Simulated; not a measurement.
Nudged elastic band run: CH4FGeNS

Input file:

```yaml
crystal:
  periodic: [false, false, false]
  atoms:
    - { symbol: F, position_ang: [-0.172475, -0.375982, 2.589776] }
    - { symbol: Ge, position_ang: [-0.137353, 0.565323, 1.147094] }
    - { symbol: "N", position_ang: [1.200962, 0.2405, -0.008623] }
    - { symbol: C, position_ang: [-0.021397, -0.406158, -0.497246] }
    - { symbol: S, position_ang: [-0.514269, 0.183747, -2.13633] }
    - { symbol: H, position_ang: [-0.586349, 1.960905, 1.494069] }
    - { symbol: H, position_ang: [2.061441, -0.272213, 0.01656] }
    - { symbol: H, position_ang: [-0.053883, -1.491158, -0.423442] }
    - { symbol: H, position_ang: [-1.688076, -0.451364, -2.198959] }
basis:
  gaussian: { orbitals: def2-SVP }
hamiltonian:
  xc: hf
neb:
  order_check: false
  images: 7
  f_tol: 0.05
  max_iterations: 60
  final_atoms:
    - { symbol: F, position_ang: [-0.05608167, -0.18854412, 1.61580514] }
    - { symbol: Ge, position_ang: [-1.53190532, 0.83101061, 1.55652243] }
    - { symbol: "N", position_ang: [2.00310009, -0.86300618, -0.06037331] }
    - { symbol: C, position_ang: [2.73065706, -1.09952116, -0.91986087] }
    - { symbol: S, position_ang: [-1.58450244, 0.40340048, -1.27028096] }
    - { symbol: H, position_ang: [-0.75032621, 2.14365772, 1.14171766] }
    - { symbol: H, position_ang: [1.35498326, -0.65647949, 0.68256678] }
    - { symbol: H, position_ang: [-0.26806605, 0.29592316, -1.47425881] }
    - { symbol: H, position_ang: [-1.80925771, -0.91284103, -1.28893906] }
  initial_path:
    images:
      - { positions_ang: [[-0.172475, -0.375982, 2.589776], [-0.137353, 0.565323, 1.147094], [1.200962, 0.2405, -0.008623], [-0.021397, -0.406158, -0.497246], [-0.514269, 0.183747, -2.13633], [-0.586349, 1.960905, 1.494069], [2.061441, -0.272213, 0.01656], [-0.053883, -1.491158, -0.423442], [-1.688076, -0.451364, -2.198959]] }
      - { positions_ang: [[-0.15384249, -0.33836395, 2.63266534], [-0.18956911, 0.56144158, 1.15022017], [1.18597722, 0.19808656, 0.00736757], [0.00056802, -0.4536568, -0.45603537], [-0.54959427, 0.151833, -2.07762165], [-0.56762983, 1.99666981, 1.38021771], [1.99014522, -0.35146561, 0.17403066], [0.12139813, -1.3610907, -0.77799689], [-1.7488519, -0.44985388, -2.04994855]] }
      - { positions_ang: [[-0.13520999, -0.3007459, 2.67555468], [-0.24178521, 0.55756015, 1.15334633], [1.17099245, 0.15567312, 0.02335814], [0.02253304, -0.50115561, -0.41482473], [-0.58491953, 0.11991899, -2.01891329], [-0.54891065, 2.03243463, 1.26636643], [1.91884944, -0.43071822, 0.33150133], [0.29667927, -1.2310234, -1.13255178], [-1.80962781, -0.44834376, -1.90093811]] }
      - { positions_ang: [[-0.11657748, -0.26312786, 2.71844403], [-0.29400132, 0.55367873, 1.1564725], [1.15600767, 0.11325969, 0.03934871], [0.04449806, -0.54865441, -0.3736141], [-0.6202448, 0.08800499, -1.96020494], [-0.53019148, 2.06819944, 1.15251514], [1.84755366, -0.50997083, 0.48897199], [0.4719604, -1.1009561, -1.48710667], [-1.87040371, -0.44683364, -1.75192766]] }
      - { positions_ang: [[-0.09794498, -0.22550981, 2.76133337], [-0.34621743, 0.54979731, 1.15959866], [1.1410229, 0.07084625, 0.05533928], [0.06646307, -0.59615322, -0.33240346], [-0.65557007, 0.05609098, -1.90149659], [-0.5114723, 2.10396426, 1.03866386], [1.77625788, -0.58922345, 0.64644266], [0.64724154, -0.97088881, -1.84166156], [-1.93117961, -0.44532352, -1.60291721]] }
      - { positions_ang: [[-0.08747915, -0.21626839, 2.47495131], [-0.6426394, 0.62010064, 1.2588296], [1.3565422, -0.16261686, 0.02641113], [0.73251157, -0.7219952, -0.47926782], [-0.88780316, 0.14291836, -1.74369268], [-0.57118578, 2.11388762, 1.06442731], [1.67093922, -0.60603746, 0.65547369], [0.41841464, -0.65418581, -1.74981087], [-1.90069914, -0.5622029, -1.52442268]] }
      - { positions_ang: [[-0.07701332, -0.20702696, 2.18856925], [-0.93906137, 0.69040396, 1.35806054], [1.57206149, -0.39607997, -0.00251702], [1.39856007, -0.84783719, -0.62613217], [-1.12003626, 0.22974573, -1.58588877], [-0.63089926, 2.12381099, 1.09019076], [1.56562057, -0.62285147, 0.66450472], [0.18958774, -0.33748282, -1.65796019], [-1.87021866, -0.67908228, -1.44592814]] }
      - { positions_ang: [[-0.0665475, -0.19778554, 1.9021872], [-1.23548335, 0.76070729, 1.45729149], [1.78758079, -0.62954307, -0.03144516], [2.06460856, -0.97367918, -0.77299652], [-1.35226935, 0.31657311, -1.42808487], [-0.69061273, 2.13373436, 1.11595421], [1.46030191, -0.63966548, 0.67353575], [-0.03923915, -0.02077983, -1.5661095], [-1.83973819, -0.79596166, -1.3674336]] }
      - { positions_ang: [[-0.05608167, -0.18854412, 1.61580514], [-1.53190532, 0.83101061, 1.55652243], [2.00310009, -0.86300618, -0.06037331], [2.73065706, -1.09952116, -0.91986087], [-1.58450244, 0.40340048, -1.27028096], [-0.75032621, 2.14365772, 1.14171766], [1.35498326, -0.65647949, 0.68256678], [-0.26806605, 0.29592316, -1.47425881], [-1.80925771, -0.91284103, -1.28893906]] }
```

Launched with:

```bash
$ dft run input.yaml --threads 2 --pin off --max-ram 3072MiB --backend cpu --events-out ev --progress --plain --runs-dir out
```

Output, in part (warnings, iteration lines, the closing report on the highest movable image, with atoms numbered from 0):

```
NEB end point (image 0): max|allowed force component| = 8.656e-3 eV/Å (the criterion of neb.relax_end_points is 1.000e-2)
NEB end point (image 8): max|allowed force component| = 1.687e-2 eV/Å (the criterion of neb.relax_end_points is 1.000e-2)
NEB iter   1: max|band force component| = 1.384e2 eV/Å  barrier→ = 30.4788 eV  barrier← = 31.1247 eV  Δτ_max = 0.2000 Å  (411 SCF iters)
NEB iter   2: max|band force component| = 6.800e1 eV/Å  barrier→ = 12.9770 eV  barrier← = 13.6228 eV  Δτ_max = 0.2000 Å  (279 SCF iters)
NEB iter   3: max|band force component| = 2.849e1 eV/Å  barrier→ = 4.8441 eV  barrier← = 5.4899 eV  Δτ_max = 0.1988 Å  (273 SCF iters)
NEB iter   4: max|band force component| = 1.359e1 eV/Å  barrier→ = 4.5176 eV  barrier← = 5.1635 eV  Δτ_max = 0.2000 Å  (277 SCF iters)
NEB iter   5: max|band force component| = 5.239e0 eV/Å  barrier→ = 4.8290 eV  barrier← = 5.4749 eV  Δτ_max = 0.1980 Å  (282 SCF iters)
NEB iter   6: max|band force component| = 3.976e0 eV/Å  barrier→ = 3.9843 eV  barrier← = 4.6301 eV  Δτ_max = 0.2000 Å  (280 SCF iters)
NEB iter   7: max|band force component| = 5.498e0 eV/Å  barrier→ = 3.4122 eV  barrier← = 4.0581 eV  Δτ_max = 0.1020 Å  (273 SCF iters)
NEB iter   8: max|band force component| = 2.880e0 eV/Å  barrier→ = 3.4626 eV  barrier← = 4.1084 eV  Δτ_max = 0.1028 Å  (267 SCF iters)
NEB iter   9: max|band force component| = 3.192e0 eV/Å  barrier→ = 2.9463 eV  barrier← = 3.5922 eV  Δτ_max = 0.0513 Å  (264 SCF iters)
NEB iter  10: max|band force component| = 1.988e0 eV/Å  barrier→ = 2.7892 eV  barrier← = 3.4351 eV  Δτ_max = 0.0508 Å  (267 SCF iters)
NEB iter  11: max|band force component| = 1.589e0 eV/Å  barrier→ = 2.6722 eV  barrier← = 3.3181 eV  Δτ_max = 0.0502 Å  (266 SCF iters)
NEB iter  12: max|band force component| = 9.836e-1 eV/Å  barrier→ = 2.5974 eV  barrier← = 3.2432 eV  Δτ_max = 0.1032 Å  (261 SCF iters)
NEB iter  13: max|band force component| = 1.563e0 eV/Å  barrier→ = 2.5475 eV  barrier← = 3.1934 eV  Δτ_max = 0.0512 Å  (259 SCF iters)
NEB iter  14: max|band force component| = 1.420e0 eV/Å  barrier→ = 2.5365 eV  barrier← = 3.1824 eV  Δτ_max = 0.0501 Å  (262 SCF iters)
NEB iter  15: max|band force component| = 8.045e-1 eV/Å  barrier→ = 2.5429 eV  barrier← = 3.1888 eV  Δτ_max = 0.0998 Å  (261 SCF iters)
NEB iter  16: max|band force component| = 9.343e-1 eV/Å  barrier→ = 2.6051 eV  barrier← = 3.2509 eV  Δτ_max = 0.1022 Å  (256 SCF iters)
NEB iter  17: max|band force component| = 1.548e0 eV/Å  barrier→ = 2.6266 eV  barrier← = 3.2725 eV  Δτ_max = 0.0504 Å  (263 SCF iters)
NEB iter  18: max|band force component| = 1.137e0 eV/Å  barrier→ = 2.6099 eV  barrier← = 3.2558 eV  Δτ_max = 0.1015 Å  (265 SCF iters)
NEB iter  19: max|band force component| = 1.235e0 eV/Å  barrier→ = 2.6010 eV  barrier← = 3.2469 eV  Δτ_max = 0.1015 Å  (261 SCF iters)
NEB iter  20: max|band force component| = 1.271e0 eV/Å  barrier→ = 2.5113 eV  barrier← = 3.1571 eV  Δτ_max = 0.1007 Å  (261 SCF iters)
NEB iter  21: max|band force component| = 1.047e0 eV/Å  barrier→ = 2.3359 eV  barrier← = 2.9818 eV  Δτ_max = 0.0994 Å  (262 SCF iters)
NEB iter  22: max|band force component| = 7.848e-1 eV/Å  barrier→ = 2.1839 eV  barrier← = 2.8297 eV  Δτ_max = 0.0501 Å  (259 SCF iters)
NEB iter  23: max|band force component| = 1.111e0 eV/Å  barrier→ = 2.0791 eV  barrier← = 2.7250 eV  CI = image 2  Δτ_max = 0.0507 Å  (263 SCF iters)
NEB iter  24: max|band force component| = 1.223e0 eV/Å  barrier→ = 2.1814 eV  barrier← = 2.8272 eV  CI = image 2  Δτ_max = 0.1033 Å  (262 SCF iters)
NEB iter  25: max|band force component| = 1.360e0 eV/Å  barrier→ = 2.4261 eV  barrier← = 3.0719 eV  CI = image 2  Δτ_max = 0.0997 Å  (261 SCF iters)
NEB iter  26: max|band force component| = 1.386e0 eV/Å  barrier→ = 2.6277 eV  barrier← = 3.2736 eV  CI = image 2  Δτ_max = 0.1015 Å  (258 SCF iters)
NEB iter  27: max|band force component| = 1.682e0 eV/Å  barrier→ = 2.7181 eV  barrier← = 3.3639 eV  CI = image 2  Δτ_max = 0.1949 Å  (260 SCF iters)
NEB iter  28: max|band force component| = 1.494e0 eV/Å  barrier→ = 2.6457 eV  barrier← = 3.2916 eV  CI = image 2  Δτ_max = 0.0998 Å  (269 SCF iters)
NEB iter  29: max|band force component| = 8.165e-1 eV/Å  barrier→ = 2.5472 eV  barrier← = 3.1931 eV  CI = image 2  Δτ_max = 0.0998 Å  (258 SCF iters)
NEB iter  30: max|band force component| = 8.605e-1 eV/Å  barrier→ = 2.4959 eV  barrier← = 3.1418 eV  CI = image 2  Δτ_max = 0.0504 Å  (260 SCF iters)
NEB iter  31: max|band force component| = 3.638e-1 eV/Å  barrier→ = 2.4877 eV  barrier← = 3.1336 eV  CI = image 2  Δτ_max = 0.0502 Å  (263 SCF iters)
NEB iter  32: max|band force component| = 3.408e-1 eV/Å  barrier→ = 2.4843 eV  barrier← = 3.1302 eV  CI = image 2  Δτ_max = 0.0253 Å  (263 SCF iters)
NEB iter  33: max|band force component| = 3.529e-1 eV/Å  barrier→ = 2.4823 eV  barrier← = 3.1282 eV  CI = image 2  Δτ_max = 0.0251 Å  (261 SCF iters)
NEB iter  34: max|band force component| = 3.353e-1 eV/Å  barrier→ = 2.4808 eV  barrier← = 3.1267 eV  CI = image 2  Δτ_max = 0.0125 Å  (265 SCF iters)
NEB iter  35: max|band force component| = 3.261e-1 eV/Å  barrier→ = 2.4798 eV  barrier← = 3.1257 eV  CI = image 2  Δτ_max = 0.0250 Å  (236 SCF iters)
NEB iter  36: max|band force component| = 3.114e-1 eV/Å  barrier→ = 2.4778 eV  barrier← = 3.1237 eV  CI = image 2  Δτ_max = 0.0126 Å  (259 SCF iters)
NEB iter  37: max|band force component| = 3.084e-1 eV/Å  barrier→ = 2.4769 eV  barrier← = 3.1227 eV  CI = image 2  Δτ_max = 0.0251 Å  (237 SCF iters)
NEB iter  38: max|band force component| = 3.399e-1 eV/Å  barrier→ = 2.4769 eV  barrier← = 3.1227 eV  CI = image 2  Δτ_max = 0.0501 Å  (262 SCF iters)
NEB iter  39: max|band force component| = 4.050e-1 eV/Å  barrier→ = 2.4792 eV  barrier← = 3.1251 eV  CI = image 2  Δτ_max = 0.1015 Å  (261 SCF iters)
NEB iter  40: max|band force component| = 6.765e-1 eV/Å  barrier→ = 2.5044 eV  barrier← = 3.1503 eV  CI = image 2  Δτ_max = 0.0999 Å  (258 SCF iters)
NEB iter  41: max|band force component| = 5.810e-1 eV/Å  barrier→ = 2.5025 eV  barrier← = 3.1484 eV  CI = image 2  Δτ_max = 0.1016 Å  (262 SCF iters)
NEB iter  42: max|band force component| = 4.310e-1 eV/Å  barrier→ = 2.4926 eV  barrier← = 3.1385 eV  CI = image 2  Δτ_max = 0.0983 Å  (265 SCF iters)
NEB iter  43: max|band force component| = 4.224e-1 eV/Å  barrier→ = 2.4764 eV  barrier← = 3.1223 eV  CI = image 2  Δτ_max = 0.0499 Å  (263 SCF iters)
NEB iter  44: max|band force component| = 2.635e-1 eV/Å  barrier→ = 2.4831 eV  barrier← = 3.1290 eV  CI = image 2  Δτ_max = 0.0983 Å  (261 SCF iters)
NEB iter  45: max|band force component| = 2.416e-1 eV/Å  barrier→ = 2.4827 eV  barrier← = 3.1285 eV  CI = image 2  Δτ_max = 0.0988 Å  (256 SCF iters)
NEB iter  46: max|band force component| = 1.055e0 eV/Å  barrier→ = 2.4824 eV  barrier← = 3.1283 eV  CI = image 2  Δτ_max = 0.0495 Å  (237 SCF iters)
NEB iter  47: max|band force component| = 2.949e-1 eV/Å  barrier→ = 2.4824 eV  barrier← = 3.1283 eV  CI = image 2  Δτ_max = 0.0251 Å  (246 SCF iters)
NEB iter  48: max|band force component| = 1.546e-1 eV/Å  barrier→ = 2.4824 eV  barrier← = 3.1282 eV  CI = image 2  Δτ_max = 0.0503 Å  (237 SCF iters)
NEB iter  49: max|band force component| = 2.502e-1 eV/Å  barrier→ = 2.4823 eV  barrier← = 3.1282 eV  CI = image 2  Δτ_max = 0.0249 Å  (227 SCF iters)
NEB iter  50: max|band force component| = 1.405e-1 eV/Å  barrier→ = 2.4823 eV  barrier← = 3.1282 eV  CI = image 2  Δτ_max = 0.0125 Å  (224 SCF iters)
NEB iter  51: max|band force component| = 7.199e-2 eV/Å  barrier→ = 2.4823 eV  barrier← = 3.1282 eV  CI = image 2  Δτ_max = 0.0062 Å  (228 SCF iters)
NEB iter  52: max|band force component| = 5.155e-2 eV/Å  barrier→ = 2.4823 eV  barrier← = 3.1282 eV  CI = image 2  Δτ_max = 0.0062 Å  (213 SCF iters)
NEB iter  53: max|band force component| = 4.569e-2 eV/Å  barrier→ = 2.4823 eV  barrier← = 3.1282 eV  CI = image 2  Δτ_max = 0.0000 Å  (482 SCF iters)
Total energy: -72553.94758083 eV, -2666.3083947634 hartree
Atom 0 at    -0.280550    -0.076466     2.928547 Å, force     0.000132     0.000176    -0.000467 eV/Å
Atom 1 at    -0.184343     0.476014     1.314181 Å, force    -0.000447     0.000584     0.000514 eV/Å
Atom 2 at     1.324308    -0.169993     0.439611 Å, force    -0.000016    -0.000648     0.000036 eV/Å
Atom 3 at     0.277613    -0.766025    -0.047653 Å, force     0.000310    -0.000740    -0.000252 eV/Å
Atom 4 at    -0.728001     0.026597    -2.516505 Å, force    -0.000025     0.000262     0.000269 eV/Å
Atom 5 at    -0.503834     1.942819     1.282505 Å, force    -0.000126    -0.000043    -0.000122 eV/Å
Atom 6 at     2.262112    -0.209185     0.070280 Å, force     0.000146     0.000270    -0.000059 eV/Å
Atom 7 at    -0.083403    -0.962061    -1.242611 Å, force     0.000074     0.000136     0.000067 eV/Å
Atom 8 at    -1.995300    -0.308100    -2.245457 Å, force    -0.000048     0.000002     0.000014 eV/Å
Dipole moment:     0.388378     0.250443     0.935393 e Å
```

It converged. Neighbouring images differ by up to 1.7 eV, so the band resolves the path poorly. A vibrational analysis at the climbing image gives one clearly imaginary mode, 1279i cm⁻¹: a first-order saddle point. The orbitals stay closed-shell, which can raise the energy where a bond breaks towards radicals; this wasn't checked here.

Final band (atoms are numbered from 1 in the order of the input):

| image | path coordinate (Å) | energy (kcal/mol) | Ge2–N3 (Å) | Ge2–C4 (Å) | C4–S5 (Å) |
| --- | --- | --- | --- | --- | --- |
| 0 | 0.00 | 0.0 | 1.80 | 1.91 | 1.81 |
| 1 | 0.87 | 27.0 | 1.79 | 1.93 | 2.12 |
| 2 | 1.74 | 57.2 | 1.86 | 1.90 | 2.78 |
| 3 | 2.83 | 17.1 | 2.77 | 2.54 | 3.18 |
| 4 | 3.91 | -0.3 | 3.44 | 3.40 | 3.67 |
| 5 | 4.99 | -3.5 | 3.71 | 4.12 | 3.69 |
| 6 | 6.07 | -9.0 | 3.88 | 4.65 | 3.88 |
| 7 | 7.15 | -13.5 | 4.12 | 5.11 | 4.30 |
| 8 | 8.23 | -14.9 | 4.24 | 5.29 | 4.58 |

Run time: 8.6 min on 2 threads of Arm Neoverse V2, on a shared host, peak memory 0.28 GiB.
